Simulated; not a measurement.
Geometry (Å), basis def2-QZVPPD:
```xyz
4

N      0.67822     0.21322     0.19326
C     -0.46105    -0.14495    -0.13138
H     -0.64365    -1.11461    -0.61375
H     -1.33757     0.49174     0.04920
```

Output of a run of the program:

```
WARN dft: RAYON_NUM_THREADS=1 ignored (pool sized by the plan → 1); use --threads N
Functional definition: HF
integrals: 0.10 GiB planned
188 factors; integrals over basis functions are off by at most 1.6e0 eV
444 factors; integrals over basis functions are off by at most 5.3e-1 eV
mean field: 0.36 GiB planned
mean field evaluation 1: about -2541.3818 eV, gradient 1.7e1 eV
mean field evaluation 2: about -2542.8634 eV, gradient 1.0e1 eV
mean field evaluation 4: about -2543.4418 eV, gradient 1.2e0 eV
mean field evaluation 8: about -2543.5316 eV, gradient 3.6e-1 eV
mean field -2543.54601432 eV, -93.4735919489 hartree, gradient 2.9e-6 eV, S^2 0.931283; 0 other end points of the search recorded, 0 dependent functions left out
2 core orbitals not correlated
reference -2543.54601432 eV, -93.4735919489 hartree; 6, 5 occupied and 184, 185 virtual orbitals, 444 factors
second order -9.00116210 eV of doubles, -0.00000000 eV of singles
Total energy: -2552.54717642 eV, -93.8043785548 hartree
```

**Question.** Write an input that produces this run.

**Answer.** Several could match; the one computed here: 
```yaml
crystal:
  periodic: [false, false, false]
  atoms:
    - {symbol: N, position_ang: [0.67821943, 0.21322225, 0.19325834]}
    - {symbol: C, position_ang: [-0.46105180, -0.14494793, -0.13137652]}
    - {symbol: H, position_ang: [-0.64365366, -1.11460559, -0.61374944]}
    - {symbol: H, position_ang: [-1.33757157, 0.49173741, 0.04920014]}
basis:
  gaussian:
    orbitals: def2-QZVPPD.json
    fitting: {mean_field: def2-universal-jkfit, correlation: def2-QZVPPD-RIFIT.json}
magnetization: {spin_polarized: true, initial_magnetization: 1}
correlation: {method: mp2, electrons: outside_noble_gas}
``` A basis named .json is the Basis Set Exchange file of that set.

The determinant is spin-contaminated: <S^2> is 0.93 against 0.75 for a pure state.

Keys are those of the program.
